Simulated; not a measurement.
Reactions of diethyl ether (`CCOCC`).

Computed with an electronic-structure code on PBE0-D4/def2-TZVP structures; ΔE is electronic, products minus reactants. CCSD(T)/CBS adds triple-zeta CCSD(T) − MP2 to the extrapolated MP2 energy (def2 sets, frozen cores). This one scheme is used for every species, atoms too. DFT in def2-TZVPP. B3LYP here is the variant with VWN-RPA as its local correlation; programs differ in this. No spin–orbit coupling; open shells (•) take unrestricted orbitals. For Sc outer-core shells are correlated without core-valence functions, so the limit isn't a true one: a few kJ/mol of doubt a bond, and 10 to 20 or more in all where bonds break to atoms. Scalar relativity is left out up to krypton. Each species was taken in one conformer, which may not be the lowest.

```tsv
reaction	PBE0-D4 (kcal/mol)	B3LYP-D4 (kcal/mol)	CCSD(T)/CBS(def2) (kcal/mol)
`CCOCC` → `[CH2]COCC`• + H•	106.7	108.4	111.2
`CCOCC` + `[OH][Sc]([F])[F]` → `C[O][Sc]([F])[F]` + `CCOC`	12.9	11.6	13.7
`CCOCC` + `C[SiH2]SS` → `C[SiH2]SSC` + `CCOC`	0.0	-0.1	0.5
`CCOCC` + `[SiH3]`• → `[CH2]COCC`• + SiH₄	14.7	12.9	13.9
`CCOCC` + `BN=CO` → `B/N=C\OCC` + `CCO`	3.5	3.2	3.3
```

Largest T1 diagnostic: 0.017, for `[OH][Sc]([F])[F]`.

Wall times of runs on species here: PBE0-D4/def2-TZVP vibrational analysis (10 runs), 9 s to 5.2 min each. They ran on 2 to 4 threads of various AMD EPYC, Arm Neoverse and Intel Xeon processors (where recorded), plus one NVIDIA H100 GPU for one of the runs. Some shared hosts and GPUs; development build.
